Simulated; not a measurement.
Reactions of `C=C([BH][AlH2])OC`.

Gas-phase electronic energies from the program, PBE0-D4/def2-TZVP geometries. CCSD(T)/CBS adds triple-zeta CCSD(T) − MP2 to the extrapolated MP2 energy (def2 sets, frozen cores). This one scheme is used for every species. DFT in def2-TZVPP. B3LYP here is the variant with VWN-RPA as its local correlation; programs differ in this. For Br, Ge outer-core shells are correlated without core-valence functions, which leaves a few kJ/mol of doubt a bond. Scalar relativity is left out up to krypton. One conformer a species, not always the lowest. Close contacts that the SMILES don't draw, and that count in the energies: Cl···B 2.18 Å in `[AlH2][BH]CCl`.

```csv
reaction,MP2/CBS(def2) (kJ/mol),ωB97X-V (kJ/mol),ωB97M-V (kJ/mol),B3LYP-D4 (kJ/mol)
`C=C([BH][AlH2])OC` + `C=N` → `C=C(C=N)OC` + `[BH2][AlH2]`,29,25,31,31
`C=C([BH][AlH2])OC` + `[GeH3][Br]` → `[AlH2][BH][GeH3]` + `C=C(Br)OC`,152,151,156,153
`C=C([BH][AlH2])OC` + `CCl` → `[AlH2][BH]CCl` + `C=COC`,2,5,3,11
`C=C([BH][AlH2])OC` + H₂O → `O[BH][AlH2]` + `C=COC`,-112,-124,-122,-120
```

**Question.** Give the CCSD(T)/CBS values in the same order. (Best estimate.)

**Answer.** Computed: 30, 148, 6, -114 kJ/mol.

Largest T1 diagnostic: 0.014, for `O[BH][AlH2]`.

Wall times of runs on species here (3 to 14 atoms): PBE0-D4/def2-TZVPP single point (12 runs), 0.2 to 5 s each; CCSD(T)/def2-TZVPP single point (12 runs), 0.3 s to 21 min each. They ran on 2 to 4 threads of various AMD EPYC, Arm Neoverse and Intel Xeon processors (where recorded). Some hosts were shared, and the program was a development build.
